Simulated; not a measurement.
`C[O][Al]([OH])[OH]` → `[OH][AlH][OH]` + `C=O`  (β-hydride elimination)

Program: an electronic-structure code. Geometries: PBE0-D4/def2-TZVP. ΔE: electronic, gas phase. CCSD(T)/CBS is the MP2 limit (def2-TZVPP, def2-QZVPP) plus CCSD(T) − MP2 in def2-TZVPP, frozen cores. This one scheme is used for every species. DFT in def2-TZVPP. B3LYP here is the variant with VWN-RPA as its local correlation; programs differ in this. HSE06 is defined as in plane-wave codes. Each species was taken in one conformer, which may not be the lowest.

| level | ΔE (eV) |
| --- | --- |
| BLYP-D4 | 2.20 |
| B3LYP-D4 | 2.37 |
| HSE06-D4 | 2.50 |
| BHLYP-D4 | 2.54 |
| BLYP | 2.06 |
| PBE0 | 2.44 |
| B3LYP | 2.26 |
| CCSD(T)/def2-SVP | 2.21 |

Q: What does CCSD(T)/CBS give? (Estimate.)

A: The calculation gave: +2.45 eV. The listed levels differ from it by -0.25, -0.08, 0.05, 0.09, -0.39, -0.01, -0.19, -0.24 eV.

Largest T1 diagnostic among the species: 0.015.

From PBE to PBE0 (25 % exact exchange), in def2-TZVPP and without D4, ΔE moves by +0.17 eV. In def2-TZVPP, CCSD(T) changes the Hartree–Fock value by +0.13 eV (the triples alone add −0.02 eV) and MP2 changes it by +0.23 eV.

CCSD(T)/CBS has its own doubt, a few kJ/mol and more with outer-core shells, so smaller differences from it don't rank the levels.

Wall-clock times of runs on species here (4 to 10 atoms): CCSD(T)/def2-SVP single point (3 runs), 0.3 to 3.9 s each on 2 to 4 threads; MP2/def2-QZVPP single point, 24 s on 4 threads. They ran on Arm Neoverse V1 or Intel Xeon 6975P-C (where recorded). Some hosts were shared with other jobs. The program was a development build.
